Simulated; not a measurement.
Input (B3LYP/def2-TZVPD) for a single point on triplet aminoborane, H₂BNH₂, at a fixed planar geometry (the ground state is a singlet):

Input:
```yaml
crystal:
  periodic: [false, false, false]
  atoms:
    - {symbol: B, position_ang: [-0.77657967, 0.03230627, -0.00413419]}
    - {symbol: N, position_ang: [0.60979542, -0.02536793, 0.00324630]}
    - {symbol: H, position_ang: [-1.39837774, -0.98543134, -0.02544751]}
    - {symbol: H, position_ang: [-1.31189213, 1.09818051, 0.01101914]}
    - {symbol: H, position_ang: [1.19719081, 0.79223349, 0.02089926]}
    - {symbol: H, position_ang: [1.12740949, -0.88893853, -0.00852404]}
basis:
  gaussian:
    orbitals: def2-TZVPD
hamiltonian:
  xc: {name: B3LYP}
magnetization: {spin_polarized: true, initial_magnetization: 2}
```

End of the output:

```
integrals: 0.02 GiB planned
548 factors; their error is unknown
mean field: 0.33 GiB planned
mean field evaluation 1: about -2218.9640 eV, gradient 4.4e1 eV
mean field evaluation 2: about -2192.4227 eV, gradient 7.6e1 eV
mean field evaluation 4: about -2224.7244 eV, gradient 2.1e1 eV
mean field evaluation 8: about -2227.1596 eV, gradient 1.3e-1 eV
mean field evaluation 16: about -2227.1555 eV, gradient 3.4e-3 eV
mean field evaluation 32: about -2218.9640 eV, gradient 4.4e1 eV
mean field evaluation 64: about -2225.2575 eV, gradient 6.2e-1 eV
mean field evaluation 96: about -2227.1646 eV, gradient 3.2e0 eV
mean field -2227.25129295 eV, -81.8499753308 hartree, gradient 2.6e-5 eV, S^2 2.005728; 12 other end points of the search recorded, 0 dependent functions left out
reference -2227.25151308 eV, -81.8499834204 hartree; 9, 7 occupied and 101, 103 virtual orbitals, 548 factors
Total energy: -2227.25151308 eV, -81.8499834204 hartree
```
